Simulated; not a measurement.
Values are calculated unless marked as measured or tabulated.
Species: Th II. Configuration: [Rn] 6d0.5 7s2 7p0.5 (fractional occupations, a model configuration). Level of theory: Dirac Kohn-Sham, PBE, spin-unpolarised, spherical densities, point nucleus; open shells fill j = l - 1/2 first (a radial shooting solver on a logarithmic mesh with Libxc functionals).

Spin-orbit splittings of the eigenvalues, e(l+1/2) - e(l-1/2), with zeta = 2 splitting/(2l+1) and mean radii in bohr:

| shell | occ. | splitting (eV) | zeta (eV) | <r> j=l-1/2 | <r> j=l+1/2 |
|---|---|---|---|---|---|
| 2p | 6 | 3435 | 2290 | 0.04745 | 0.05741 |
| 3p | 6 | 786.8 | 524.5 | 0.1430 | 0.1610 |
| 3d | 10 | 161.3 | 64.54 | 0.1390 | 0.1443 |
| 4p | 6 | 202.8 | 135.2 | 0.3303 | 0.3663 |
| 4d | 10 | 37.48 | 14.99 | 0.3643 | 0.3753 |
| 4f | 14 | 9.554 | 2.730 | 0.3676 | 0.3731 |
| 5p | 6 | 46.44 | 30.96 | 0.7288 | 0.8078 |
| 5d | 10 | 6.833 | 2.733 | 0.9135 | 0.9418 |
| 6p | 6 | 8.024 | 5.350 | 1.706 | 1.919 |
| 6d | 0.5 | 0.6597 | 0.2639 | 2.748 | 2.858 |
| 7p | 0.5 | 1.072 | 0.7149 | 4.386 | 4.881 |

Run time: the calculation behind this took 0.25 s on one thread (processor not recorded).
